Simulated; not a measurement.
Consider the redistribution: `CCB(O)O` + `[OH][SbH][Br]` → `CCB(O)Br` + `[OH][SbH][OH]`.

Calculated with an electronic-structure code (gas phase, PBE0-D4/def2-TZVP geometries, no zero-point term in ΔE). CBS: MP2 limit from def2 TZ/QZ plus the TZ coupled-cluster correction, frozen cores. Functionals use def2-TZVPP. Elements past krypton have def2 core potentials. For Br, Sb outer-core shells are correlated without core-valence functions, which leaves a few kJ/mol of doubt a bond. Scalar relativity is left out up to krypton. Each species was taken in one conformer, which may not be the lowest.

```tsv
level	ΔE (kJ/mol)	difference from CCSD(T)/CBS
LDA (SPW92)	131.1	9.9
r2SCAN-D4	127.9	6.7
BHLYP-D4	139.4	18.2
CAM-B3LYP-D4	131.5	10.3
B2PLYP	127.1	5.9
BLYP	129.0	7.8
r2SCANh	130.9	9.7
r2SCAN0	134.5	13.3
RPA@PBE/def2-TZVPP	113.2	-8.0
HF/def2-SVP	166.9	45.7
MP2/def2-TZVPP	116.3	-4.9
CCSD(T)/def2-TZVPP	119.7	-1.5
HF/def2-QZVPP	144.5	23.3
MP2/def2-QZVPP	116.7	-4.5
SCS-MP2/def2-QZVPP	118.2	-3.0
HF/CBS(def2)	144.4	23.2
CCSD(T)/CBS	121.2	0
```

(1) What do rigid-rotor, harmonic-oscillator terms from PBE0-D4/def2-TZVP frequencies (298.15 K, 1 bar) make of the CCSD(T)/CBS value? (An estimate is asked.)

Largest T1 diagnostic among the species: 0.015.

Results:

(1) The calculation gave: ΔZPE = -4.7 kJ/mol, ΔH = +117.4 kJ/mol, ΔS = 9 J/(mol·K), ΔG = +114.8 kJ/mol. Modes under 50 cm⁻¹ make the entropy rough.

In def2-TZVPP, CCSD(T) changes the Hartree–Fock value by −25.9 kJ/mol (the triples alone add −4.0 kJ/mol) and MP2 changes it by −29.4 kJ/mol. At CCSD(T), def2-SVP lies +24.5 kJ/mol from the extrapolated value and def2-TZVPP −1.5 kJ/mol.

CCSD(T)/CBS has its own doubt, a few kJ/mol and more with outer-core shells, so smaller differences from it don't rank the levels.

Wall-clock times of runs on species here (5 to 12 atoms): PBE0-D4/def2-TZVPP single point (4 runs), 1.8 to 4.1 s each; CAM-B3LYP-D4/def2-TZVPP single point (4 runs), 2.1 to 6.5 s each; r2SCAN-D4/def2-TZVPP single point (4 runs), 3.3 to 7 s each; CCSD(T)/def2-SVP single point (4 runs), 2 to 9.5 s each; PBE0-D4/def2-TZVP relaxation (4 runs), 14 to 50 s each; CCSD(T)/def2-TZVPP single point (4 runs), 41 s to 3.7 min each. They ran on 2 to 4 threads of Arm Neoverse V2 or Intel Xeon at 2.5 GHz. The hosts were shared, and the program was a development build.
